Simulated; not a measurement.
Reactions of C5H9N, SMILES `CCCCC#N`.

Computed with an electronic-structure code on PBE0-D4/def2-TZVP structures; ΔE is electronic, products minus reactants. CBS: MP2 limit from def2 TZ/QZ plus the TZ coupled-cluster correction, frozen cores. This one scheme is used for every species. Functionals use def2-TZVPP. Elements past krypton have def2 core potentials. For Ga, Sn outer-core shells are correlated without core-valence functions, which leaves a few kJ/mol of doubt a bond. Scalar relativity is left out up to krypton. One conformer a species, not always the lowest.

| reaction | r2SCAN-D4 (kcal/mol) | ωB97M-V (kcal/mol) |
| --- | --- | --- |
| `CCCCC#N` + `[NH2][SnH]([F])[Cl]` → `C[NH][SnH]([F])[Cl]` + `CCCC#N` | 10.2 | 10.6 |
| `CCCCC#N` + HCl → `N#CCCl` + propane | 12.3 | 12.8 |
| `CCCCC#N` + `C[O][Ga]([OH])[OH]` → `C[O][Ga]([OH])[O]C` + `CCCC#N` | 14.4 | 14.9 |
| `CCCCC#N` + `OCO` → `N#COCO` + `CCCC` | 16.8 | 19.5 |
| `CCCCC#N` + CH₃NH₂ → `CCCCNC` + `C#N` | 15.1 | 13.9 |
| `CCCCC#N` + CH₃OH → `COCCC#N` + ethane | 7.9 | 8.6 |
| `CCCCC#N` + H₂ → `CCCC#N` + CH₄ | -16.4 | -16.2 |
| `CCCCC#N` + `CCCCCC` → `CCCCCCCCCC#N` + CH₄ | 2.0 | 1.4 |

Q: Give the CCSD(T)/CBS values in the same order. (An estimate is asked.)

A: Computed: 10.3, 13.5, 15.6, 21.1, 13.7, 9.9, -15.8, 1.6 kcal/mol.

Largest T1 diagnostic: 0.014, for `C#N`.

Wall times of runs on species here: PBE0-D4/def2-TZVP vibrational analysis (15 runs), 0.15 s to 3.1 min each. They ran on 2 to 4 threads of various AMD EPYC, Arm Neoverse and Intel Xeon processors (where recorded), plus one NVIDIA H100 GPU for one of the runs. Some shared hosts and GPUs; development build.
